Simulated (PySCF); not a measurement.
# Calculated NMR parameters of CC(C)[Si@@H]1N[SiH2]N[Si@H](C)N1

| Property | Result |
| --- | --- |
| Formula | C4H17N3Si3 |
| SMILES | CC(C)[Si@@H]1N[SiH2]N[Si@H](C)N1 |
| Point group of the computed structure | C1 |
| Degrees of unsaturation | 1 |
| Carbon signals | 4 |
| Proton signals | 11 |

Mapped SMILES: `[CH3:1][CH:2]([CH3:3])[Si@@H:4]1[NH:5][SiH2:6][NH:7][Si@H:8]([CH3:9])[NH:10]1` (H(Xn): hydrogen on atom n). Ha(Si6) is cis to C2 on the ring; Hb(Si6) is trans to C2 on the ring.

[PySCF 2.14.0 with density-fitted response routines: shielding tensors at CAM-B3LYP/pcSseg-1 (GIAO); PBE0-D3(BJ)/def2-SVP structure; fast rotation and ring inversion assumed for equivalent nuclei; non-relativistic; single conformer; no solvent]

δ = σ(ref) − σ, references computed at the same level: TMS for ¹H (σref 31.33) and ¹³C (σref 182.45) and ²⁹Si (σref 343.41); NH3 for ¹⁵N (σref 267.29).

| carbon | δC, type | δH (multiplicity) | HMBC from (2–3 bonds) | span of the C tensor (ppm) |
| --- | --- | --- | --- | --- |
| C1 | 16.8, CH3 | 0.92 (d) | H(Si4), H(C3), H(C2) | 33 |
| C2 | 18.2, CH | 0.53 (m) | H(Si4), H(C3), H(C1) | 10 |
| C3 | 16.4, CH3 | 1.01 (d) | H(Si4), H(C1), H(C2) | 31 |
| C9 | 4.0, CH3 | 0.20 (d) | H(Si8) | 19 |

Other nuclei:
| atoms | nucleus | environment | δ (ppm) | σ (ppm) |
| --- | --- | --- | --- | --- |
| H(Si8) | ¹H | hydrogen on a silicon bonded to C, 2 N, in a 6-membered ring | 5.20 | 26.13 |
| Ha(Si6) | ¹H | hydrogen on a silicon bonded to 2 N, in a 6-membered ring | 5.08 | 26.25 |
| H(Si4) | ¹H | hydrogen on a silicon bonded to C, 2 N, in a 6-membered ring | 4.73 | 26.60 |
| Hb(Si6) | ¹H | hydrogen on a silicon bonded to 2 N, in a 6-membered ring | 4.57 | 26.76 |
| H(N5) | ¹H | hydrogen on a nitrogen bonded to 2 Si, in a 6-membered ring | 0.95 | 30.38 |
| H(N7) | ¹H | hydrogen on a nitrogen bonded to 2 Si, in a 6-membered ring | 0.69 | 30.64 |
| H(N10) | ¹H | hydrogen on a nitrogen bonded to 2 Si, in a 6-membered ring | 0.19 | 31.13 |
| Si4 | ²⁹Si | silicon bonded to C, 2 N, H, in a 6-membered ring | -10.4 | 353.8 |
| Si8 | ²⁹Si | silicon bonded to C, 2 N, H, in a 6-membered ring | -17.4 | 360.8 |
| Si6 | ²⁹Si | silicon bonded to 2 N, 2 H, in a 6-membered ring | -41.6 | 385.1 |
| N7 | ¹⁵N | nitrogen bonded to 2 Si, H, in a 6-membered ring | 48.4 | 218.9 |
| N5 | ¹⁵N | nitrogen bonded to 2 Si, H, in a 6-membered ring | 46.8 | 220.5 |
| N10 | ¹⁵N | nitrogen bonded to 2 Si, H, in a 6-membered ring | 40.4 | 226.9 |

1. Carbon types of the structure: 1 × CH, 3 × CH3, leaving 7 H on heteroatoms.
2. δC 16.8, 16.4: methyl carbon; aliphatic region, no heteroatom directly attached.
3. δC 4.0: methyl carbon bonded to Si; an electropositive neighbour leaves it electron-rich and shielded.
4. δH 0.95, 0.69, 0.19: hydrogen on a nitrogen bonded to 2 Si, in a 6-membered ring; labile proton, position sensitive to the medium.
5. δH 0.53: hydrogen on an sp3 CH bonded to Si; an electropositive neighbour shields it, as in TMS itself.
6. δH 0.20: hydrogen on a methyl carbon bonded to Si; an electropositive neighbour shields it, as in TMS itself.

OH and NH positions are those of a molecule without intermolecular hydrogen bonds; in solution they move with solvent, concentration and temperature, and exchange usually removes their couplings. Shifts are as computed, not scaled to solution data. Of 1309 compounds with measured shifts, 239 miss one by over three times the rms of a fit or turn the order of signals round; such compounds aren't used in these exercises. Experimental scales use liquid or dissolved standards, which lie at an offset from isolated NH3 (liquid NH3: subtract about 20 ppm). No couplings were computed; multiplicities are counted from neighbouring protons, with m where these are inequivalent, close in shift, in a saturated or five-membered ring or joined by F or P, and br s for small geminal =CH2 splittings.

Timing: the CAM-B3LYP/pcSseg-1 NMR shielding run behind this (27 atoms in its input) needed 5.5 min of wall time on one thread of Intel Xeon at 2.5 GHz, with a peak memory of 1.7 GiB. The host was shared with other jobs.
